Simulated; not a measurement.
Reaction (substitution at a C–N bond): `NCN` + `[OH][SbH2]` → `NC[O][SbH2]` + NH₃

Isolated molecules relaxed with PBE0-D4/def2-TZVP; ΔE leaves out vibrations. CCSD(T)/CBS is the MP2 limit (def2-TZVPP, def2-QZVPP) plus CCSD(T) − MP2 in def2-TZVPP, frozen cores. This one scheme is used for every species. Functionals use def2-TZVPP. def2 core potentials past Kr. For Sb outer-core shells are correlated without core-valence functions, which leaves a few kJ/mol of doubt a bond. One conformer a species, not always the lowest.

```json
{"species": "`NCN`", "LC-ωPBE energy (Eh)": "-151.18917"}
{"species": "`[OH][SbH2]`", "LC-ωPBE energy (Eh)": "-317.29697"}
{"species": "`NC[O][SbH2]`", "LC-ωPBE energy (Eh)": "-411.93417"}
{"species": "NH₃", "LC-ωPBE energy (Eh)": "-56.55397"}
```

Question: Work out ΔE.

Answer: ΔE = (-411.93417) + (-56.55397) − (-151.18917) − (-317.29697) = -0.00200 Eh = -1.3 kcal/mol. CCSD(T)/CBS gives -2.5 kcal/mol.

Largest T1 diagnostic among the species: 0.014.

At CCSD(T), def2-SVP lies −1.4 kcal/mol from the extrapolated value and def2-TZVPP −0.1 kcal/mol. Leaving LDA and LC-ωPBE aside and taking each functional with its dispersion term where it has one, the values, not all of them listed here, spread over 1.8 kcal/mol, from BLYP-D4 to B2PLYP. LDA lies −1.7 kcal/mol from PBE without D4. The D4 term adds −1.9 kcal/mol with B3LYP and −1.1 kcal/mol with PBE0; it sums over pairs of atoms, weighted by their polarisabilities, and B3LYP, whose exchange is more repulsive, gets the larger term.

B3LYP here is the variant with VWN-RPA as its local correlation; programs differ in this.

Wall times of runs on species here (4 to 10 atoms): CCSD(T)/def2-SVP single point (4 runs), 0.51 to 5.5 s each; LC-wPBE/def2-TZVPP single point (4 runs), 0.75 to 2.3 s each; PBE0-D4/def2-TZVP relaxation (4 runs), 2.4 to 24 s each; PBE0-D4/def2-TZVP vibrational analysis (4 runs), 7.5 s to 1.8 min each. They ran on 2 to 4 threads of AMD EPYC 7R13 or Arm Neoverse V1 (where recorded). Some hosts were shared, and the program was a development build.
